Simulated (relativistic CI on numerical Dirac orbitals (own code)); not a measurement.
**Level scheme of Sg CVI**

Computed by Dirac equation for one electron, model QED (radiative potential, 1s self-energy scaled to tabulated hydrogen-like ionisation energies) (own radial code, finite nucleus).

Configurations in the expansion: 1s, 2s, 2p, 3s, 3p, 3d, 4s, 4p, 4d, 4f, 5s, 5p, 5d, 5f, 5g, 6s, 6p, 6d. Levels of other configurations are missing.

The lowest level is 1s ²S1/2, with 100 % of that term; Hund's rules for 1s give ²S with J = 1/2, in agreement.

| No. | Configuration | Term | J | E (Ry) | % | Landé g | Lifetime (s) |
| --- | --- | --- | --- | --- | --- | --- | --- |
| 1 | 1s | ²S | 1/2 | 0.0 | 100 | 1.520 |  |
| 2 | 2p | ²P° | 1/2 | 10051.0 | 100 | 0.538 | 1.19e-17 |
| 3 | 2s | ²S | 1/2 | 10067.1 | 100 | 1.875 |  |
| 4 | 2p | ²P° | 3/2 | 10737.7 | 100 | 1.251 | 1.52e-17 |
| 5 | 3p | ²P° | 1/2 | 12138.2 | 100 | 0.612 | 4.63e-17 |
| 6 | 3s | ²S | 1/2 | 12142.9 | 100 | 1.948 | 3.74e-16 |
| 7 | 3d | ²D | 3/2 | 12342.6 | 100 | 0.762 | 9.29e-17 |
| 8 | 3p | ²P° | 3/2 | 12343.0 | 100 | 1.297 | 4.71e-17 |
| 9 | 3d | ²D | 5/2 | 12389.0 | 100 | 1.166 | 1.17e-16 |
| 10 | 4p | ²P° | 1/2 | 12836.3 | 100 | 0.637 | 1.15e-16 |
| 11 | 4s | ²S | 1/2 | 12838.2 | 100 | 1.973 | 6.21e-16 |
| 12 | 4d | ²D | 3/2 | 12920.9 | 100 | 0.779 | 2.08e-16 |
| 13 | 4p | ²P° | 3/2 | 12921.1 | 100 | 1.313 | 1.08e-16 |
| 14 | 4f | ²F° | 5/2 | 12940.7 | 100 | 0.837 | 5.11e-16 |
| 15 | 4d | ²D | 5/2 | 12940.7 | 100 | 1.181 | 2.64e-16 |
| 16 | 4f | ²F° | 7/2 | 12949.9 | 100 | 1.124 | 5.51e-16 |
| 17 | 5p | ²P° | 1/2 | 13146.5 | 100 | 0.648 | 2.31e-16 |
| 18 | 5s | ²S | 1/2 | 13147.4 | 100 | 1.984 | 1.06e-15 |
| 19 | 5d | ²D | 3/2 | 13189.0 | 100 | 0.786 | 3.93e-16 |
| 20 | 5p | ²P° | 3/2 | 13189.1 | 100 | 1.321 | 2.08e-16 |
| 21 | 5f | ²F° | 5/2 | 13199.1 | 100 | 0.844 | 9.66e-16 |
| 22 | 5d | ²D | 5/2 | 13199.2 | 100 | 1.188 | 5.02e-16 |
| 23 | 5g | ²G | 7/2 | 13203.9 | 100 | 0.876 | 1.75e-15 |
| 24 | 5f | ²F° | 7/2 | 13203.9 | 100 | 1.131 | 1.05e-15 |
| 25 | 5g | ²G | 9/2 | 13206.6 | 100 | 1.099 | 1.81e-15 |
| 26 | 6p | ²P° | 1/2 | 13309.9 | 100 | 0.653 | 4.07e-16 |
| 27 | 6s | ²S | 1/2 | 13310.4 | 100 | 1.990 | 1.70e-15 |
| 28 | 6d | ²D | 3/2 | 13334.1 | 100 | 0.790 | 6.69e-16 |
| 29 | 6p | ²P° | 3/2 | 13334.2 | 100 | 1.325 | 3.56e-16 |
| 30 | 6d | ²D | 5/2 | 13340.0 | 100 | 1.192 | 8.54e-16 |

Energies count from the lowest computed level; ° marks odd parity; lifetimes are radiative, by E1, M1, E2, M2 decay to levels of this space only; some are left blank where a channel outside the calculation adds to the decay or the decay crosses a small, uncertain gap.

Cost: a run of the calculation behind this took 3.8 s of wall time on one thread (processor not recorded).
